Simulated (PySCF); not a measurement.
**Computed structure and properties of [Tm(CO)]3+**

System: [Tm(CO)]3+ (singlet in the valence; each metal's 4f electrons, 12 of them, lie in its core potential, out of spins and levels); start: template (C∞v). Method: PySCF 2.14.0, RKS PBE0, Tm lcecp-1-SVP with ECP58, C def2-SVP, O def2-SVP; non-relativistic Hamiltonian with scalar-relativistic core potentials where named; density fitting; no spin-orbit coupling.

Input of the relaxation:

```python
mol = gto.M(atom='''
Tm     0.00000    -0.00000    -0.42429
C      0.00000     0.00000     1.90331
O      0.00000     0.00000     3.05331''',
    basis={'Tm': 'lcecp-1-SVP', 'C': 'def2-SVP', 'O': 'def2-SVP'},
    ecp={'Tm': 'lcecp-1-SVP'},
    charge=3, spin=0)
mf = dft.RKS(mol, xc='PBE0')
mf.grids.atom_grid = (50, 194)  # f atoms: unpruned, at least (60, 302)
mf = mf.density_fit()  # fitting sets: Tm AutoAux, C def2-universal-JKFIT, O def2-universal-JKFIT
mf.conv_tol = 1e-08; mf.max_cycle = 55
mf.kernel(dm0)  # dm0: converged density of the start geometry
# quasi-Newton relaxation in Cartesian coordinates to a largest gradient under 0.00045 Eh/bohr, steps kept in the point group
```

Run from Python with OMP_NUM_THREADS=2; the lines above give its settings. Where DIIS fails, smearing, a level shift and second-order steps follow.
It took 9.3 s on 2 threads of Arm Neoverse V1, with other jobs on the host, from the converged density of the start.

Course of the relaxation:

| step | energy above end (eV) | largest force component within the symmetry (eV/Å) |
| --- | --- | --- |
| 0 | 0.2421 | 6.661 |
| 1 | 0.1023 | 2.618 |
| 2 | 0.0583 | 1.416 |
| 3 | 0.0233 | 0.692 |
| 4 | 0.0016 | 0.149 |
| 5 | 0.0000 | 0.020 |
| 6 | 0.0000 | 0.001 |

Relaxed geometry (C∞v):

```xyz
3

Tm    0.0000    0.0000   -0.5326
C     0.0000    0.0000    1.9771
O     0.0000    0.0000    3.0878
```

```json
{"contact": "Tm1–C2 (CO)", "Å": "2.510"}
```

On the finer grid (75, 302):

```json
{
 "HOMO": "-29.20 eV",
 "LUMO": "-21.59 eV",
 "Dipole about the centre of mass": "1.26 D",
 "Set of Mulliken populations of Tm1 outside the core potential": "s 2.11, p 6.05, d 0.22, f 0.01",
 "D3(BJ) dispersion energy (not in the energies)": "-0.062 eV"
}
```

```tsv
atom	Mulliken (e)	Löwdin (e)	spin (e)
Tm1	2.62	2.45	0.00
C2	0.07	0.15	0.00
O3	0.31	0.40	0.00
```

The 4f levels lie in the core potential and are missing. Their spin isn't counted.

On the grid (50, 194), as all that follows. Harmonic modes: a minimum; lowest 270 cm⁻¹ (negative: unstable), highest 2417 cm⁻¹, zero-point energy 0.200 eV.

Taking off one CO (charge 0, singlet; the rest: singlet) in vacuum, both parts rigid, costs 3.14 eV; the small basis without counterpoise inflates it. Parting with an electron moved from the ligand to the metal can be far cheaper, even downhill.

Rigid scan of CO along the line from its metal:

```tsv
distance to C2 (Å)	energy (eV)
2.21	0.446
2.31	0.174
2.41	0.038
2.51	0.000
2.61	0.030
2.71	0.106
2.91	0.336
```

One start shape was tried, so this needn't be the lowest isomer.

An lcecp potential fixes the number of 4f electrons, so in runs with it no electron can move into or out of that shell.
